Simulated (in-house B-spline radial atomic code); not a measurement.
Spin-orbit splittings of orbital energies (j = l + 1/2 less j = l - 1/2) and ratios of mean radii (lower j over upper j) along the 96-electron series, configuration [Rn] 5f10. Computed with an all-electron radial atomic-structure program (B-spline basis): Dirac-Hartree-Fock, average of the configuration, finite nuclei.

```tsv
ion	Z	splitting of 5f (eV)	radius ratio of 5f	splitting of 6p (eV)	radius ratio of 6p	splitting of 5p (eV)	radius ratio of 5p
Cf2+	98	1.7274	0.96548	14.44	0.8507	85.367	0.88839
Es3+	99	1.9668	0.97201	16.274	0.85648	91.527	0.8861
Fm4+	100	2.2379	0.97532	18.363	0.86082	98.106	0.88385
Md5+	101	2.5331	0.97732	20.683	0.86394	105.13	0.88161
No6+	102	2.8501	0.97863	23.224	0.86611	112.61	0.87935
Lr7+	103	3.1884	0.97955	25.989	0.86755	120.57	0.87708
Rf8+	104	?	?	?	?	?	?
Db9+	105	?	?	?	?	?	?
Sg10+	106	?	?	?	?	?	?
Bh11+	107	4.7577	0.98134	39.43	0.86839	157.87	0.86749
```

Task: Fill in the row of Rf8+.

Result: splitting of 5f (eV): 3.5479; radius ratio of 5f: 0.98022; splitting of 6p (eV): 28.982; radius ratio of 6p: 0.8684; splitting of 5p (eV): 129.05; radius ratio of 5p: 0.87476.

Task: Fill in the row of Db9+.

Result: splitting of 5f (eV): 3.9289; radius ratio of 5f: 0.98071; splitting of 6p (eV): 32.213; radius ratio of 6p: 0.86877; splitting of 5p (eV): 138.08; radius ratio of 5p: 0.87239.

Task: Fill in the row of Sg10+.

Result: splitting of 5f (eV): 4.332; radius ratio of 5f: 0.98107; splitting of 6p (eV): 35.691; radius ratio of 6p: 0.86874; splitting of 5p (eV): 147.67; radius ratio of 5p: 0.86997.

Task: With what power of Z does the column «splitting of 6p (eV)» change over this range?

Result: A fit of the logarithm of its size against log Z from Z = 98 to 107 has slope 11.47. An unscreened hydrogenic electron would give 4 at low Z; screening makes the apparent power larger near the neutral end, and relativity raises it again at high Z.

Run times: 10 timed runs behind this took 1.4 to 3.3 s of wall time each (median 1.9 s), on one thread (processor not recorded).
